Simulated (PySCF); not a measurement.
Consider `C[SiH](C)P(C)CCP` (C5H16P2Si). Non-hydrogen atoms are numbered in `[CH3:1][SiH:2]([CH3:3])[P:4]([CH3:5])[CH2:6][CH2:7][PH2:8]`.

Level of theory: M06-2X/ma-def2-SVP single points in PySCF, grid level 3; every species was optimised with GFN2-xTB. Zero-point and thermal terms (298.15 K, 1 bar) come from unscaled GFN2-xTB harmonic frequencies, with soft modes damped to free rotors in the entropy.

Task: Rank these of its positions by gas-phase deprotonation enthalpy, most acidic first.
A. Si2 (silicon)
B. C6 (methylene carbon)
C. P8 (phosphorus)

Result: C (1529 kJ/mol), A (1551 kJ/mol), B (1607 kJ/mol).

Not ranked, since the method can't order them against a listed neighbour: C1 (1609 kJ/mol), C7 (1613 kJ/mol).

Task: For C1 (methyl carbon), what are ΔE (electronic) and ΔG(298 K) of the loss of the proton?

Result: ΔE = 1642 and ΔG = 1581 kJ/mol, beside ΔH = 1609 kJ/mol. The product is `[CH2-][SiH](C)P(C)CCP`.

Note: ma-def2-SVP is a small basis, whose errors can reach tens of kJ/mol; the order of C6 and C1, of C1 and C7 is undecided: the gaps lie inside the method's error (some 20 kJ/mol, one structure a species); C5 is not listed: the run failed or kept an imaginary mode, or the ion rearranged or equalled another.

The PySCF run behind this (24 atoms in its input) took 5.6 min of wall time on one thread of Intel Xeon Platinum 8488C, with a peak memory of 0.79 GiB. The host was shared, so the time is rough.
